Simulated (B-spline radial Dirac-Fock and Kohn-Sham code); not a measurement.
# The free thorium atom: differential elastic cross section for electrons at 425 eV

The computed values come from a radial finite-basis atomic code: relativistic (Dirac) partial waves in the static field of the Dirac-Fock atom with Furness-McCarthy exchange, without polarisation or absorption potentials.

```tsv
θ (°)	dσ/dΩ (Å²/sr)	Sherman function
5	47.0	0.000
10	11.7	0.003
15	4.34	0.012
20	2.45	0.020
25	1.41	0.016
30	0.673	-0.005
35	0.253	-0.080
40	0.143	-0.151
45	0.225	-0.044
50	0.344	0.023
55	0.388	0.062
60	0.327	0.100
65	0.199	0.156
70	0.0739	0.283
75	0.00702	0.822
80	0.0163	-0.594
85	0.0791	-0.273
90	0.150	-0.184
95	0.189	-0.148
100	0.177	-0.134
105	0.123	-0.137
110	0.0584	-0.167
115	0.0125	-0.310
120	0.00170	-0.001
125	0.0212	0.088
130	0.0506	0.043
135	0.0669	0.022
140	0.0585	0.006
145	0.0322	-0.026
150	0.00997	-0.188
155	0.0174	-0.151
160	0.0693	-0.043
165	0.161	-0.018
170	0.266	-0.008
175	0.350	-0.004
```

The total elastic cross section is 6.80 Å², the first transport cross section 1.27 Å² and the second, weighted with (3/2) sin²θ, 1.87 Å². The mean deflection is ⟨1 − cos θ⟩ = 0.187, and 7.6 % of the collisions scatter beyond 90°.

On this grid of angles the cross section has minima near 40°, 75°, 120°, 150°, from interference among the few low partial waves with large phase shifts.
